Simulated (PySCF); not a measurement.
Species: C₇H₅N.
Cartesian coordinates in Å at the GFN2-xTB level; atoms count from 1:
```xyz
13
C7H5N angstrom
N     -1.5323   -2.4025    1.3942
C     -1.0088   -1.5871    0.7835
C     -0.3590   -0.5756    0.0313
C      0.9794   -0.8742   -0.6288
C      1.5980    0.1632   -0.0770
C      0.3833    0.6504    0.6781
C     -0.5578    1.5028   -0.1413
C     -1.1901    0.4735   -0.6927
H      1.2470   -1.6553   -1.3132
H      2.5836    0.5811   -0.1477
H      0.4484    0.8075    1.7483
H     -0.6183    2.5693   -0.2431
H     -1.9779    0.3476   -1.4093
```

Method used: TDDFT PBE0/def2-SVPD, vertical, gas phase, core orbitals frozen in the response in PySCF.

Transition dipole moments from the ground state, in atomic units and in the frame of the coordinates above (overall signs are arbitrary), for the states with f of 0.002 or more among the lowest 4:

```json
{"state": "S2", "E (eV)": "5.700", "μx": "0.096", "μy": "0.162", "μz": "0.165"}
{"state": "S3", "E (eV)": "6.588", "μx": "0.176", "μy": "-0.109", "μz": "0.005"}
{"state": "S4", "E (eV)": "6.721", "μx": "0.070", "μy": "0.113", "μz": "0.001"}
```

Task: What oscillator strength does each state have?

Result: f = (2/3) ΔE |μ|² with ΔE in hartree (27.2114 eV).

| state | \|μ\|² (au) | \|μ\| (D) | f |
| --- | --- | --- | --- |
| S2 | 0.063 | 0.64 | 0.009 |
| S3 | 0.043 | 0.53 | 0.007 |
| S4 | 0.018 | 0.34 | 0.003 |

Task: Label these states by symmetry in Cs.

Result: The ground state is totally symmetric, so the direction of μ fixes the label. Polarised normal to the mirror plane, so A″: S3. Polarised in the mirror plane, so A′: S2 and S4.

Task: What peak molar absorption coefficient would the strongest computed level give as a lone Gaussian band 0.5 eV wide at half height?

Result: ε(max) = 2.175×10⁸ f / FWHM, with the width in cm⁻¹. S2: 2.175×10⁸ × 0.0088 / 4033 ≈ 470 L mol⁻¹ cm⁻¹.

Hardware: one thread of an Arm Neoverse N1, shared host with 64 logical CPUs at a one-minute load of 64. Cost: 49 s, 0.83 GiB resident at most.
